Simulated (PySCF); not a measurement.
PySCF input for CH₄S₂Zn, SMILES [Zn]([S]C)[SH], PBE0/def2-TZVP. Geometry: PBE0-D3(BJ)/def2-SVP. The structure was generated by enumeration; whether it is a known compound was not checked. The values are those of a single conformer.

```python
import numpy as np
from pyscf import gto, scf, dft, lo
from pyscf.data import radii
from pyscf.prop.polarizability import rks as pol

mol = gto.M(
    atom='''
    Zn   -0.17583649    0.20358448    0.25883332
    S    -1.66612160    1.78329860    0.41136742
    H    -2.68951358    0.89909211    0.44513937
    S     1.31888194   -1.36563858    0.10752660
    C     1.48331033   -1.50350145   -1.70974016
    H     0.54368349   -1.80783143   -2.19138750
    H     2.23027784   -2.28780462   -1.89603322
    H     1.84661964   -0.57254208   -2.16658186
    ''',
    basis='def2-TZVP',
    charge=0,
    spin=0,
    max_memory=1600,
    verbose=4,
)
mf = dft.RKS(mol, xc='pbe0').density_fit(auxbasis='def2-universal-jkfit')
mf.grids.level = 3
mf.conv_tol = 1e-10
mf.max_cycle = 100
mf.kernel()
mf.analyze()

# [left out here: the lines that compute and print the populations, bond orders and multipoles]
```

Log of the run:

```
PySCF version 2.14.0

[INPUT] verbose = 4
[INPUT] num. atoms = 8
[INPUT] num. electrons = 72
[INPUT] charge = 0
[INPUT] spin (= nelec alpha-beta = 2S) = 0
[INPUT] symmetry False subgroup None
[INPUT] Mole.unit = angstrom
[INPUT] Symbol           X                Y                Z      unit          X                Y                Z       unit  Magmom
[INPUT]  1 Zn    -0.175836490000   0.203584480000   0.258833320000 AA   -0.332282808805   0.384718910412   0.489124086712 Bohr   0.0
[INPUT]  2 S     -1.666121600000   1.783298600000   0.411367420000 AA   -3.148513514222   3.369945952320   0.777371760369 Bohr   0.0
[INPUT]  3 H     -2.689513580000   0.899092110000   0.445139370000 AA   -5.082444074499   1.699037848657   0.841191496561 Bohr   0.0
[INPUT]  4 S      1.318881940000  -1.365638580000   0.107526600000 AA    2.492325657235  -2.580682901340   0.203195825106 Bohr   0.0
[INPUT]  5 C      1.483310330000  -1.503501450000  -1.709740160000 AA    2.803050281438  -2.841205968386  -3.230940646570 Bohr   0.0
[INPUT]  6 H      0.543683490000  -1.807831430000  -2.191387500000 AA    1.027412894548  -3.416306282081  -4.141122207795 Bohr   0.0
[INPUT]  7 H      2.230277840000  -2.287804620000  -1.896033220000 AA    4.214614299287  -4.323324158315  -3.582983508877 Bohr   0.0
[INPUT]  8 H      1.846619640000  -0.572542080000  -2.166581860000 AA    3.489605375843  -1.081947725989  -4.094246341851 Bohr   0.0

nuclear repulsion = 386.943486363623
number of shells = 69
number of NR pGTOs = 299
number of NR cGTOs = 177
basis = def2-TZVP
ecp = {}


[settings echo left out]
init E= -2615.57318930414
  HOMO = -0.282301914778346  LUMO = -0.0665101422417202  gap/eV = 5.87199
cycle= 1 E= -2615.70339319932  delta_E= -0.13  |g|= 1.01  |ddm|= 2.26
  HOMO = -0.218290340435956  LUMO = -0.0480615494528865  gap/eV = 4.63216
cycle= 2 E= -2615.45954829277  delta_E= 0.244  |g|= 1.99  |ddm|= 1.41
  HOMO = -0.243348309027708  LUMO = -0.031948111767273  gap/eV = 5.75249
[...]
MO #101 energy= 1.56396934269994   occ= 0
MO #102 energy= 1.57504029861035   occ= 0
MO #103 energy= 1.60372773419702   occ= 0
MO #104 energy= 1.64021331540312   occ= 0
MO #105 energy= 1.65404957385957   occ= 0
MO #106 energy= 1.65859710986534   occ= 0
MO #107 energy= 1.66583231139528   occ= 0
MO #108 energy= 1.67133532089787   occ= 0
MO #109 energy= 1.69092883624958   occ= 0
MO #110 energy= 1.69584356370793   occ= 0
MO #111 energy= 1.70618505101346   occ= 0
MO #112 energy= 1.72169537472947   occ= 0
MO #113 energy= 1.73032913060781   occ= 0
MO #114 energy= 1.7601062521035    occ= 0
MO #115 energy= 1.77537633609304   occ= 0
MO #116 energy= 1.84017613852548   occ= 0
MO #117 energy= 1.86163178420338   occ= 0
MO #118 energy= 1.87262654446774   occ= 0
MO #119 energy= 1.88588044321468   occ= 0
MO #120 energy= 1.91190077363134   occ= 0
MO #121 energy= 1.97378216639646   occ= 0
MO #122 energy= 1.99151475128903   occ= 0
MO #123 energy= 2.02390990867184   occ= 0
MO #124 energy= 2.06334437131774   occ= 0
MO #125 energy= 2.10967688895985   occ= 0
MO #126 energy= 2.14774805548277   occ= 0
MO #127 energy= 2.17694493332655   occ= 0
MO #128 energy= 2.18553904991201   occ= 0
MO #129 energy= 2.22334112046214   occ= 0
MO #130 energy= 2.30612303095752   occ= 0
MO #131 energy= 2.32515440167457   occ= 0
MO #132 energy= 2.32936726892958   occ= 0
MO #133 energy= 2.37846526311765   occ= 0
MO #134 energy= 2.53378793720063   occ= 0
MO #135 energy= 2.54724785813213   occ= 0
MO #136 energy= 2.57490728016398   occ= 0
MO #137 energy= 2.60014256241831   occ= 0
MO #138 energy= 2.60295909011796   occ= 0
MO #139 energy= 2.70207151419649   occ= 0
MO #140 energy= 2.77993019787278   occ= 0
MO #141 energy= 2.80435386425315   occ= 0
MO #142 energy= 2.93021330974197   occ= 0
MO #143 energy= 2.95685698208054   occ= 0
MO #144 energy= 3.04062623465945   occ= 0
MO #145 energy= 3.07670955832389   occ= 0
MO #146 energy= 3.3121380093263    occ= 0
MO #147 energy= 3.35525359097681   occ= 0
MO #148 energy= 3.38009287044664   occ= 0
MO #149 energy= 3.51768589878767   occ= 0
MO #150 energy= 3.54676774659499   occ= 0
MO #151 energy= 3.57756418520322   occ= 0
MO #152 energy= 3.5943240168354    occ= 0
MO #153 energy= 4.17825255085908   occ= 0
MO #154 energy= 4.18572594059948   occ= 0
MO #155 energy= 4.22660164768632   occ= 0
MO #156 energy= 4.36669056371014   occ= 0
MO #157 energy= 4.78816115700457   occ= 0
MO #158 energy= 4.80672470280903   occ= 0
MO #159 energy= 4.92504046109478   occ= 0
MO #160 energy= 4.9443371450002    occ= 0
MO #161 energy= 5.48461770487506   occ= 0
MO #162 energy= 6.49546381226935   occ= 0
MO #163 energy= 6.49554000538297   occ= 0
MO #164 energy= 6.49993172091004   occ= 0
MO #165 energy= 6.50085220886564   occ= 0
MO #166 energy= 6.51358517988216   occ= 0
MO #167 energy= 6.51438632254775   occ= 0
MO #168 energy= 6.57244266590566   occ= 0
MO #169 energy= 8.90347307295366   occ= 0
MO #170 energy= 8.93739176910102   occ= 0
MO #171 energy= 8.96927636990706   occ= 0
MO #172 energy= 9.0561813410471    occ= 0
MO #173 energy= 9.23537291236689   occ= 0
MO #174 energy= 9.35622073309921   occ= 0
MO #175 energy= 18.6281015955267   occ= 0
MO #176 energy= 18.9808888941019   occ= 0
MO #177 energy= 22.167207260654    occ= 0
 ** Mulliken pop on meta-lowdin orthogonal AOs  **
 ** Mulliken pop  **
pop of  0 Zn 1s           1.99998
pop of  0 Zn 2s           1.99975
pop of  0 Zn 3s           1.99928
pop of  0 Zn 4s           0.82722
pop of  0 Zn 5s           0.01137
pop of  0 Zn 6s           0.00133
pop of  0 Zn 2px          1.99997
pop of  0 Zn 2py          1.99997
pop of  0 Zn 2pz          1.99997
pop of  0 Zn 3px          1.99994
pop of  0 Zn 3py          1.99994
pop of  0 Zn 3pz          1.99994
pop of  0 Zn 4px          0.02722
pop of  0 Zn 4py          0.02417
pop of  0 Zn 4pz          0.02901
pop of  0 Zn 5px          0.00990
pop of  0 Zn 5py          0.01027
pop of  0 Zn 5pz          0.00261
pop of  0 Zn 6px          0.00051
pop of  0 Zn 6py          0.00029
pop of  0 Zn 6pz          0.00045
pop of  0 Zn 3dxy         1.96997
pop of  0 Zn 3dyz         1.99663
pop of  0 Zn 3dz^2        1.98944
pop of  0 Zn 3dxz         1.99689
pop of  0 Zn 3dx2-y2      1.99590
pop of  0 Zn 4dxy         0.00152
pop of  0 Zn 4dyz         0.00081
pop of  0 Zn 4dz^2        0.00065
pop of  0 Zn 4dxz         0.00092
pop of  0 Zn 4dx2-y2      0.00163
pop of  0 Zn 5dxy         0.00130
pop of  0 Zn 5dyz         0.00123
pop of  0 Zn 5dz^2        0.00101
pop of  0 Zn 5dxz         0.00149
pop of  0 Zn 5dx2-y2      0.00185
pop of  0 Zn 6dxy         0.00049
pop of  0 Zn 6dyz         0.00023
pop of  0 Zn 6dz^2        0.00029
pop of  0 Zn 6dxz         0.00040
pop of  0 Zn 6dx2-y2      0.00045
pop of  0 Zn 4f-3         0.00000
pop of  0 Zn 4f-2         0.00000
pop of  0 Zn 4f-1         0.00000
pop of  0 Zn 4f+0         0.00000
pop of  0 Zn 4f+1         0.00000
pop of  0 Zn 4f+2         0.00000
pop of  0 Zn 4f+3         0.00000
pop of  1 S 1s            1.99999
pop of  1 S 2s            1.99975
pop of  1 S 3s            1.79988
pop of  1 S 4s            0.00555
pop of  1 S 5s            0.00017
pop of  1 S 2px           1.99988
pop of  1 S 2py           1.99990
pop of  1 S 2pz           1.99993
pop of  1 S 3px           1.31548
pop of  1 S 3py           1.54124
pop of  1 S 3pz           1.94837
pop of  1 S 4px           0.00649
pop of  1 S 4py           0.00179
pop of  1 S 4pz           0.00486
pop of  1 S 5px           0.00060
pop of  1 S 5py           0.00096
pop of  1 S 5pz           0.00013
pop of  1 S 6px           0.00021
pop of  1 S 6py           0.00013
pop of  1 S 6pz           0.00049
pop of  1 S 3dxy          0.01807
pop of  1 S 3dyz          0.00610
pop of  1 S 3dz^2         0.00694
pop of  1 S 3dxz          0.00071
pop of  1 S 3dx2-y2       0.00438
pop of  1 S 4dxy          0.00109
pop of  1 S 4dyz          0.00078
pop of  1 S 4dz^2         0.00049
pop of  1 S 4dxz          0.00022
pop of  1 S 4dx2-y2       0.00082
pop of  1 S 4f-3          0.00036
pop of  1 S 4f-2          0.00006
pop of  1 S 4f-1          0.00057
pop of  1 S 4f+0          0.00054
pop of  1 S 4f+1          0.00036
pop of  1 S 4f+2          0.00001
pop of  1 S 4f+3          0.00010
pop of  2 H 1s            0.87775
pop of  2 H 2s            0.00750
pop of  2 H 3s            0.00112
pop of  2 H 2px           0.00254
pop of  2 H 2py           0.00208
pop of  2 H 2pz           0.00093
pop of  3 S 1s            1.99999
pop of  3 S 2s            1.99974
pop of  3 S 3s            1.79814
pop of  3 S 4s            0.00525
pop of  3 S 5s            0.00019
pop of  3 S 2px           1.99992
pop of  3 S 2py           1.99991
pop of  3 S 2pz           1.99987
pop of  3 S 3px           1.76484
pop of  3 S 3py           1.75210
pop of  3 S 3pz           1.15754
pop of  3 S 4px           0.00488
pop of  3 S 4py           0.00484
pop of  3 S 4pz           0.00354
pop of  3 S 5px           0.00079
pop of  3 S 5py           0.00084
pop of  3 S 5pz           0.00039
pop of  3 S 6px           0.00032
pop of  3 S 6py           0.00029
pop of  3 S 6pz           0.00014
pop of  3 S 3dxy          0.01135
pop of  3 S 3dyz          0.00287
pop of  3 S 3dz^2         0.01215
pop of  3 S 3dxz          0.00271
pop of  3 S 3dx2-y2       0.00514
pop of  3 S 4dxy          0.00111
pop of  3 S 4dyz          0.00036
pop of  3 S 4dz^2         0.00046
pop of  3 S 4dxz          0.00034
pop of  3 S 4dx2-y2       0.00094
pop of  3 S 4f-3          0.00058
pop of  3 S 4f-2          0.00022
pop of  3 S 4f-1          0.00012
pop of  3 S 4f+0          0.00031
pop of  3 S 4f+1          0.00013
pop of  3 S 4f+2          0.00006
pop of  3 S 4f+3          0.00061
pop of  4 C 1s            1.99991
pop of  4 C 2s            1.07600
pop of  4 C 3s            0.00250
pop of  4 C 4s            0.00231
pop of  4 C 5s            0.00012
pop of  4 C 2px           1.15696
pop of  4 C 2py           1.15835
pop of  4 C 2pz           0.98125
pop of  4 C 3px           0.00181
pop of  4 C 3py           0.00183
pop of  4 C 3pz           0.00208
pop of  4 C 4px           0.00038
pop of  4 C 4py           0.00039
pop of  4 C 4pz           0.00109
pop of  4 C 3dxy          0.00134
pop of  4 C 3dyz          0.00118
pop of  4 C 3dz^2         0.00260
pop of  4 C 3dxz          0.00125
pop of  4 C 3dx2-y2       0.00111
pop of  4 C 4dxy          0.00019
pop of  4 C 4dyz          0.00024
pop of  4 C 4dz^2         0.00010
pop of  4 C 4dxz          0.00024
pop of  4 C 4dx2-y2       0.00015
pop of  4 C 4f-3          0.00039
pop of  4 C 4f-2          0.00015
pop of  4 C 4f-1          0.00010
pop of  4 C 4f+0          0.00114
pop of  4 C 4f+1          0.00012
pop of  4 C 4f+2          0.00001
pop of  4 C 4f+3          0.00055
pop of  5 H 1s            0.86489
pop of  5 H 2s            0.00420
pop of  5 H 3s            0.00247
pop of  5 H 2px           0.00060
pop of  5 H 2py           0.00011
pop of  5 H 2pz           0.00023
pop of  6 H 1s            0.85315
pop of  6 H 2s            0.00477
pop of  6 H 3s            0.00249
pop of  6 H 2px           0.00036
pop of  6 H 2py           0.00039
pop of  6 H 2pz           0.00007
pop of  7 H 1s            0.86427
pop of  7 H 2s            0.00422
pop of  7 H 3s            0.00248
pop of  7 H 2px           0.00014
pop of  7 H 2py           0.00059
pop of  7 H 2pz           0.00022
 [note: PySCF takes these on meta-Lowdin orbitals]
 ** Mulliken atomic charges  **
charge of    0Zn =      1.09380
charge of    1S =     -0.66740
charge of    2H =      0.10808
charge of    3S =     -0.53299
charge of    4C =     -0.39587
charge of    5H =      0.12750
charge of    6H =      0.13878
charge of    7H =      0.12810
Dipole moment(X, Y, Z, Debye): -0.18752, -0.78840, -1.39166
Mulliken charges [ 0.3795 -0.3775  0.1673 -0.2587 -0.3558  0.147   0.1503  0.148 ] spin [0. 0. 0. 0. 0. 0. 0. 0.]
lowdin charges [-0.123   0.0034  0.0677  0.2373 -0.5248  0.1116  0.1159  0.112 ] spin [0. 0. 0. 0. 0. 0. 0. 0.]
meta_lowdin charges [ 1.0938 -0.6674  0.1081 -0.533  -0.3959  0.1275  0.1388  0.1281] spin [0. 0. 0. 0. 0. 0. 0. 0.]
IAO charges [ 1.2216 -0.722   0.1007 -0.5729 -0.507   0.1554  0.1681  0.1561] spin [0. 0. 0. 0. 0. 0. 0. 0.]
bond order Zn1-S2: Mayer 1.124, Wiberg (Lowdin) 1.649
bond order Zn1-H3: Mayer 0.014, Wiberg (Lowdin) 0.110
bond order S2-H3: Mayer 0.938, Wiberg (Lowdin) 1.004
bond order Zn1-S4: Mayer 1.143, Wiberg (Lowdin) 1.519
bond order Zn1-C5: Mayer 0.021, Wiberg (Lowdin) 0.182
bond order S4-C5: Mayer 1.002, Wiberg (Lowdin) 1.476
bond order C5-H6: Mayer 0.959, Wiberg (Lowdin) 0.939
bond order C5-H7: Mayer 0.954, Wiberg (Lowdin) 0.933
bond order C5-H8: Mayer 0.959, Wiberg (Lowdin) 0.939
dipole / D [-0.1875 -0.7884 -1.3917] traceless quadrupole (Buckingham) / D A [[ 1.6978  6.328  -3.6585]
 [ 6.328  -5.8823  2.7697]
 [-3.6585  2.7697  4.1845]]
ESP charges [ 0.5699 -0.43    0.1452 -0.39   -0.2386  0.0742  0.1684  0.101 ]
Isotropic polarizability 77.5174785181
Polarizability anisotropy 13.6343352087
 [note: both in bohr^3. PySCF takes this anisotropy from the diagonal elements only, so it depends on the molecule's orientation. The off-diagonal elements are large here (xy -24.2, xz -8.2, yz 8.1), and the true, rotation-invariant anisotropy is much larger]
```

The calculation finished and met its thresholds.

Cost: very roughly 90 core-seconds.
